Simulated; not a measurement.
```xyz
5

I     1.353   -1.256    1.144
C     0.063    0.198    0.431
C    -0.405    0.076   -0.782
O    -0.811   -0.047   -1.858
H    -0.200    1.028    1.066
```

The species carries charge 0 and has multiplicity 1. I takes the def2 core potential. The bonds changed during the relaxation, so this is another structure than the one it started from.

List the r2SCAN/def2-TZVPP orbital energies in eV. (Estimate.)

The calculation gave: Occupied: -517.90, -276.68, -274.55, -185.12, -131.32, -130.93, -130.91, -51.08, -50.96, -50.94, -50.63, -50.63, -29.92, -21.26, -18.12, -14.11, -13.05, -12.06, -11.89, -10.14, -8.00, -7.11, -5.81. Lowest empty: -3.11, -0.65, 0.38, 1.96, 3.06, 3.66, 4.11, 4.71.
